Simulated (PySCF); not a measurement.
Ac⁸⁰⁺: fine-structure interval

Ac⁸⁰⁺ [He] 2s2 2p5 [2p1/2^2 2p3/2^3, M_J = 3/2] → Ac⁸⁰⁺ [He] 2s2 2p5 [2p1/2^1 2p3/2^4, M_J = 1/2], as a difference of total energies. Computed with PySCF 2.14 in an uncontracted even-tempered set (16 s from 74 bohr⁻², ratio 2.4; 13 p from 97 bohr⁻², ratio 2.4; 5 d from 330 bohr⁻², ratio 2.6; 4 f from 490 bohr⁻², ratio 2.6), with the two-component X2C-1e Hamiltonian. Correlated levels: nothing frozen; the 20 highest virtual spinors dropped. "Screened" scales the spin-orbit matrix elements by Boettger's factors to mimic the two-electron term; Breit and QED terms are absent.

```tsv
method	fine-structure interval (cm⁻¹)
GHF (screened spin-orbit)	27054000
GMP2 (screened spin-orbit)	27056000
GHF (bare spin-orbit)	27802000
```
